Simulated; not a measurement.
Fm76+, 24 electrons, occupied as [Ar] 3d6.

All-electron calculation, scalar-relativistic Kohn-Sham, r2SCAN, spin-polarised, spherical densities, finite nucleus; open shells are filled with parallel spins first (spin-orbit coupling, left out, can overturn this in heavy ions); meta-GGA in the generalised Kohn-Sham scheme; Fermi nuclear charge, rms radius 5.89 fm (estimated from 0.836 A^(1/3) + 0.57 fm). Program: a radial shooting solver on a logarithmic mesh with Libxc functionals.

Energy parts (eV):
total: -769460.62
kinetic: 973337.73
electron-nucleus: -1822164.01
Hartree: 88087.97
exchange-correlation: -8722.31

Orbitals (lengths in bohr, moments of r in powers of bohr; <r^-3> diverges for s and p1/2; r(90%) holds 90 % of the orbital's charge):
orbital  occ.  eigenvalue (eV)       <r^4>  <r^-3>  r(90%)
1s up       1        -148753.5   1.239e-07       -  0.0224
1s down     1        -148753.4   1.238e-07       -  0.0224
2s up       1        -33531.56  0.00001591       -  0.0786
2s down     1        -33497.82  0.00001586       -  0.0785
2p up       3        -28116.01  0.00001578   69010  0.0784
2p down     3        -28086.01  0.00001571   69170  0.0783
3s up       1        -12594.78   0.0004902       -   0.184
3s down     1        -12552.57   0.0004932       -   0.185
3p up       3        -11073.29   0.0005929   18990   0.194
3p down     3        -11032.90   0.0005971   18870   0.194
3d up       5        -10036.70   0.0004295    1969   0.180
3d down     1        -9984.237   0.0004343    1963   0.181

The highest occupied level is 3d down at -9984.2 eV. For comparison, the ionisation energy in NIST's Atomic Spectra Database is 9970 eV (theoretical). In exact Kohn-Sham theory the highest level is minus the ionisation energy, but local and semilocal functionals leave it too shallow, through self-interaction and a potential that decays too fast; potentials with the right tail come closer.

Time and hardware: the calculation behind this needed 0.12 s (wall time) on one thread (processor not recorded).
